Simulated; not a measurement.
The ruthenium ion Ru+, configuration [Ar] 3d10 4s1.5 4p6 4d7 5d0.5 (fractional occupations, a model configuration). All-electron calculation, scalar-relativistic Kohn-Sham, RPBE, spin-unpolarised, spherical densities, finite nucleus; Fermi nuclear charge, rms radius 4.4809 fm. Program: a radial shooting solver on a logarithmic mesh with Libxc functionals.

Unscreened Slater integrals over Kohn-Sham orbitals (hartree). Empty in this configuration: 5s.

| integral | value |
|---|---|
| F0(5d,5d) | 0.13258 |
| F2(5d,5d) | 0.071447 |
| F4(5d,5d) | 0.047586 |
| F0(5d,4d) | 0.17228 |
| F2(5d,4d) | 0.023475 |
| F4(5d,4d) | 0.0089411 |
| G0(5d,4d) | 0.0065665 |
| G2(5d,4d) | 0.0070724 |
| G4(5d,4d) | 0.0053940 |
| F0(5d,4p) | 0.17510 |
| F2(5d,4p) | 0.017184 |
| G1(5d,4p) | 0.010479 |
| G3(5d,4p) | 0.0069141 |
| F0(5d,4s) | 0.17585 |
| G2(5d,4s) | 0.0087269 |
| F0(5d,5s) | 0.16477 |
| G2(5d,5s) | 0.023139 |
| F0(4d,4d) | 0.58453 |
| F2(4d,4d) | 0.28862 |
| F4(4d,4d) | 0.18734 |
| F0(4d,4p) | 0.67011 |
| F2(4d,4p) | 0.32371 |
| G1(4d,4p) | 0.40251 |
| G3(4d,4p) | 0.24482 |
| F0(4d,4s) | 0.69174 |
| G2(4d,4s) | 0.28955 |
| F0(4d,5s) | 0.37045 |
| G2(4d,5s) | 0.070748 |
| F0(4p,4p) | 0.80309 |
| F2(4p,4p) | 0.42163 |
| F0(4p,4s) | 0.84074 |
| G1(4p,4s) | 0.57006 |
| F0(4p,5s) | 0.38696 |
| G1(4p,5s) | 0.025086 |
| F0(4s,4s) | 0.88487 |
| F0(4s,5s) | 0.39056 |
| G0(4s,5s) | 0.016207 |
| F0(5s,5s) | 0.30642 |

Derived for the open shells (J is the average intra-shell exchange parameter used in DFT+U). 4d: Racah B = F2/49 - 5 F4/441 = 0.003766 hartree, C = 35 F4/441 = 0.01487 hartree, C/B = 3.95, F4/F2 = 0.649, J = (F2 + F4)/14 = 0.03400 hartree. 5d: Racah B = F2/49 - 5 F4/441 = 0.0009186 hartree, C = 35 F4/441 = 0.003777 hartree, C/B = 4.11, F4/F2 = 0.666, J = (F2 + F4)/14 = 0.008502 hartree.

Time and hardware: the calculation behind this took 0.17 s (wall time) on one thread (processor not recorded).
